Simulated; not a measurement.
Species: Mt. Configuration: [Rn] 5f14 6d7 7s2 (a chosen configuration; the ground configuration is not known). Method: Dirac Kohn-Sham, PBE, spin-unpolarised, spherical densities, finite nucleus; open shells fill j = l - 1/2 first; Fermi nuclear charge, rms radius 6.02 fm (estimated from 0.836 A^(1/3) + 0.57 fm); computed with a radial shooting solver on a logarithmic mesh with Libxc functionals.

Radial electron density D(r) = 4 pi r^2 rho(r):

```
   r/bohr * D(r) (the largest magnitude, 220, reaches the edge; | marks zero)
0.0006727 |         *
 0.000862 |            *
 0.001105 |                *
 0.001416 |                     *
 0.001829 |                          *
 0.002343 |                                *
 0.003003 |                                      *
 0.003848 |                                           *
 0.004931 |                                              *
 0.006319 |                                               *
 0.008162 |                                             *
  0.01046 |                                          *
   0.0134 |                                        *
  0.01718 |                                         *
  0.02201 |                                               *
  0.02843 |                                                     *
  0.03644 |                                                     *
  0.04669 |                                               *
  0.05983 |                                             *
  0.07667 |                                                   *
  0.09904 |                                                      *
   0.1269 |                                            *
   0.1626 |                                     *
   0.2084 |                                          *
   0.2671 |                                    *
    0.345 |                     *
   0.4421 |                *
   0.5665 |                *
    0.726 |           *
   0.9303 |       *
    1.192 |    *
     1.54 |  *
    1.973 |*
    2.529 |*
    3.241 *
    4.153 *
    5.364 *
    6.874 *
    8.809 *
```

D(r) has 5 maxima, at r = 0.00602, 0.0323, 0.0929, 0.220, 0.507 bohr, and minima at 0.0141, 0.0566, 0.160, 0.439 bohr, inside which lie 2.22, 10.59, 30.27, 63.66 electrons.

The calculation behind this took 0.41 s on one thread (processor not recorded).
